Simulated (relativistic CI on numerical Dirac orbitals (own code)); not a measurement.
## Radial parameters of Th41+

Method of calculation: Dirac-Coulomb-Breit CI, KLI orbitals optimised for each configuration, model QED, unscaled Slater integrals (own radial code, finite nucleus).

Slater integrals F^k, G^k are unscaled and averaged over j, outside the closed core [Ar] 3d10; ζ comes from projecting the Hamiltonian with its Breit term on Σ l·s of the shell.

- 4s2 4p6 4d10 4f3: F^2(4f,4f) = 337630, F^4(4f,4f) = 221180, F^6(4f,4f) = 162110, ζ(4f) = 29238 cm⁻¹; <r>(4f) = 0.3142, <r^2>(4f) = 0.1123 (bohr units).
- 4s2 4p6 4d9 4f4: ζ(4d) = 147170, F^2(4f,4f) = 337110, F^4(4f,4f) = 220810, F^6(4f,4f) = 161840, F^2(4d,4f) = 299560, F^4(4d,4f) = 194600, G^1(4d,4f) = 305620, G^3(4d,4f) = 211230, G^5(4d,4f) = 155340, ζ(4f) = 29022 cm⁻¹; <r>(4d) = 0.3363, <r^2>(4d) = 0.1295, <r>(4f) = 0.3146, <r^2>(4f) = 0.1126 (bohr units).
- 4s2 4p6 4d10 4f2 5s: F^2(4f,4f) = 340130, F^4(4f,4f) = 222910, F^6(4f,4f) = 163420, ζ(4f) = 29742, G^3(4f,5s) = 43437 cm⁻¹; <r>(4f) = 0.3122, <r^2>(4f) = 0.1109, <r>(5s) = 0.5649, <r^2>(5s) = 0.3564 (bohr units).

Averages of the first 10 configurations, taken without configuration mixing, which lowers the lowest level and can move excited configurations by several eV; other configurations of the list can lie among them:

```csv
Configuration,Parity,States,Average energy above the lowest level (eV)
4s2 4p6 4d10 4f3,odd,364,30.6
4s2 4p6 4d9 4f4,even,10010,352.6
4s2 4p6 4d10 4f2 5s,even,182,383.8
4s2 4p5 4d10 4f4,odd,6006,712.0
4s2 4p6 4d10 4f2 5p,odd,546,513.5
4s2 4p6 4d10 4f 5s2,odd,14,752.3
4s 4p6 4d10 4f4,even,2002,1026.9
4s2 4p6 4d10 4f 5s 5p,even,168,878.0
4s2 4p6 4d10 4f2 5d,even,910,663.3
4s2 4p6 4d9 4f3 5s,odd,7280,702.3
```

The calculation behind this needed 2.8 s on one thread (processor not recorded).
